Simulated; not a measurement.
Ni3+, configuration [Ar] 3d7 (the NIST ground configuration). All-electron calculation, Dirac Kohn-Sham, PBE, spin-unpolarised, spherical densities, point nucleus; open shells fill j = l - 1/2 first. Program: a radial shooting solver on a logarithmic mesh with Libxc functionals.

Unscreened Slater integrals over Kohn-Sham orbitals (hartree). Large and small components are both included. Empty in this configuration: 4s1/2.

integral,value
"F0(3d5/2,3d5/2)",1.0290
"F2(3d5/2,3d5/2)",0.47846
"F4(3d5/2,3d5/2)",0.29811
"F0(3d5/2,3d3/2)",1.0314
"F2(3d5/2,3d3/2)",0.47954
"G2(3d5/2,3d3/2)",0.47906
"G4(3d5/2,3d3/2)",0.29849
"F0(3d5/2,3p3/2)",1.0914
"F2(3d5/2,3p3/2)",0.51743
"G1(3d5/2,3p3/2)",0.63874
"G3(3d5/2,3p3/2)",0.38857
"F0(3d5/2,3p1/2)",1.0978
"G3(3d5/2,3p1/2)",0.39071
"F0(3d5/2,4s1/2)",0.52834
"G2(3d5/2,4s1/2)",0.063391
"F0(3d3/2,3d3/2)",1.0339
"F2(3d3/2,3d3/2)",0.48062
"F0(3d3/2,3p3/2)",1.0941
"F2(3d3/2,3p3/2)",0.51864
"G1(3d3/2,3p3/2)",0.63980
"G3(3d3/2,3p3/2)",0.38927
"F0(3d3/2,3p1/2)",1.1005
"G1(3d3/2,3p1/2)",0.64464
"F0(3d3/2,4s1/2)",0.52867
"G2(3d3/2,4s1/2)",0.062824
"F0(3p3/2,3p3/2)",1.1699
"F2(3p3/2,3p3/2)",0.58525
"F0(3p3/2,3p1/2)",1.1771
"G2(3p3/2,3p1/2)",0.58822
"F0(3p3/2,4s1/2)",0.53784
"G1(3p3/2,4s1/2)",0.038709
"F0(3p1/2,3p1/2)",1.1845
"F0(3p1/2,4s1/2)",0.53855
"G1(3p1/2,4s1/2)",0.038300
"F0(4s1/2,4s1/2)",0.42321

Time and hardware: the run behind this took 0.14 s (wall time) on one thread (processor not recorded).
